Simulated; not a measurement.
input.yaml

```yaml
crystal:
  periodic: [false, false, false]
  atoms:
    - { symbol: Hf, position_ang: [0.0, 0.0, 0.0] }
    - { symbol: F, position_ang: [0.0, 0.0, 2.33] }
    - { symbol: Cl, position_ang: [2.3764, 0.0, -0.8392] }
    - { symbol: Cl, position_ang: [-1.1869, 2.0563, -0.8392] }
    - { symbol: Cl, position_ang: [-1.1869, -2.0563, -0.8392] }
    - { symbol: H, position_ang: [-2.0403, 0.0, 0.6779] }
    - { symbol: H, position_ang: [-1.4831, 0.0, 1.7078] }
basis:
  gaussian: { orbitals: def2-SVP }
hamiltonian:
  xc: pbe0
  dispersion: d4
relax:
  f_tol: 0.15
  max_steps: 25
  restrain:
    - { distance: [0, 5], at: 1.85, k: 30.0 }
    - { distance: [6, 1], at: 0.92, k: 30.0 }
    - { distance: [0, 1], at: 3.18, k: 30.0 }
    - { distance: [6, 5], at: 1.86, k: 30.0 }
```

Run as:

```bash
$ dft run input.yaml --threads 2 --pin off --max-ram 3072MiB --backend cpu --events-out ev --progress --plain --runs-dir out
```

Hardware: 2 threads of Arm Neoverse V2 (shared host).

Question: Roughly how long does this run take, and how much memory?

Answer: 36 s, with a peak of 0.27 GiB, for 10 ionic steps.
